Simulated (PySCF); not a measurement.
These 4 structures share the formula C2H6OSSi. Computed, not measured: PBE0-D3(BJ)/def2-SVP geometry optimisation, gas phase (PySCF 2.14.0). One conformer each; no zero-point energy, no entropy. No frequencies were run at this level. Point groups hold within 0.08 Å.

Question: Order them by energy at this level, lowest first, and give relative energies in kcal/mol.
A. `[CH3:1][C:2](=[O:3])[S:4][SiH3:5]` with C1–C2–S4–Si5 -179°
B. `[CH3:1][C:2](=[S:3])[SiH2:4][OH:5]` with C1–C2–Si4–O5 177°, C2–Si4–O5–H 3°
C. `[CH3:1][C:2](=[S:3])[O:4][SiH3:5]` with C1–C2–O4–Si5 -179°
D. `[SiH3:1][O:2][C@H:3]1[CH2:4][S:5]1` with Si1–O2–C3–C4 -143°

Answer: A (0.0), C (1.5), B (4.4), D (19.7).

As drawn, the lowest has a C=O bond, which the highest lacks; the highest has a three-membered ring and an Si–O bond, which the lowest lacks. Neighbours under 2.5 kcal/mol apart (CC(=O)S[SiH3] and CC(=S)O[SiH3]) can change places with a better method, another conformer or zero-point energy.

```csv
SMILES,E (Eh),E rel (kcal/mol),dipole (D),point group,"A, B, C (MHz)"
CC(=O)S[SiH3],-841.99595,0.0,1.37,Cs,"6249, 2100, 1618"
CC(=S)O[SiH3],-841.99349,1.5,1.66,near Cs,"4812, 2373, 1638"
CC(=S)[SiH2]O,-841.98890,4.4,2.44,near Cs,"4231, 2481, 1610"
[SiH3]O[C@H]1CS1,-841.96451,19.7,1.22,C1,"7476, 1853, 1588"
```

Q: As an exercise, what shares would exp(−E/RT) give at 298.15 K from these electronic energies alone (no entropy, no degeneracies)?

A: RT = 0.592 kcal/mol: CC(=O)S[SiH3] 93.0 %, CC(=S)O[SiH3] 6.9 %, CC(=S)[SiH2]O 0.1 %, [SiH3]O[C@H]1CS1 under 0.1 %.

Time and hardware: 4 timed runs behind this (PBE0-D3(BJ)/def2-SVP geometry optimisation; inputs of 11 atoms) took 20 to 67 s of wall time each, on one thread of Arm Neoverse N1 or Arm Neoverse V2 (where recorded). Some hosts were shared with other jobs, which can slow a run.
